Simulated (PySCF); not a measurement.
Intended: C₇H₁₃O (SMILES CCC[CH]CC(C)=O), doublet, at a GFN2-xTB geometry, PySCF with PBE0/STO-3G.

The PySCF input:
```python
from pyscf import gto, scf, dft

mol = gto.M(
    atom='''
C     3.380275   -0.335831   -0.680434
C     2.168568    0.573666   -0.522580
C     1.157056   -0.008504    0.461565
C    -0.044975    0.828469    0.641203
C    -1.230011    0.283699    1.322973
C    -1.771085   -0.392653    0.064578
C    -2.750381    0.436844   -0.725886
O    -1.391843   -1.493195   -0.281550
H     4.087486    0.087686   -1.389687
H     3.074785   -1.314824   -1.042667
H     3.887664   -0.466241    0.273221
H     2.492681    1.556172   -0.171003
H     1.687195    0.708184   -1.493604
H     1.645501   -0.176962    1.431558
H     0.834134   -1.004166    0.116838
H    -0.127438    1.759956    0.106681
H    -1.911080    1.037686    1.709351
H    -0.975379   -0.456076    2.079706
H    -2.823545    0.058521   -1.742632
H    -2.463329    1.484247   -0.738371
H    -3.730618    0.357232   -0.255505
''',
    basis='sto-3g',
    charge=1,
    spin=1,
    verbose=4,
)

mf = dft.UKS(mol)
mf.xc = 'pbe0'
mf.kernel()
mf.analyze()
```

Output, abridged:

```
Traceback (most recent call last):
  File "input.py", line 3, in <module>
  File "site-packages/pyscf/gto/mole.py", line 119, in M
  File "site-packages/pyscf/gto/mole.py", line 2604, in build
  File "site-packages/pyscf/gto/mole.py", line 2392, in nelec
RuntimeError: Electron number 62 and spin 1 are not consistent
Note mol.spin = 2S = Nalpha - Nbeta, not 2S+1
```

**Question.** Why isn't this the intended calculation, and what should change?

**Answer.** The charge was typed as 1. The program stops before any SCF cycle: `RuntimeError: Electron number 62 and spin 1 are not consistent`. Mend: charge=0.
```diff
     basis='sto-3g',
-    charge=1,
+    charge=0,
     spin=1,
```
The mended run converges to -345.01103 Eh.
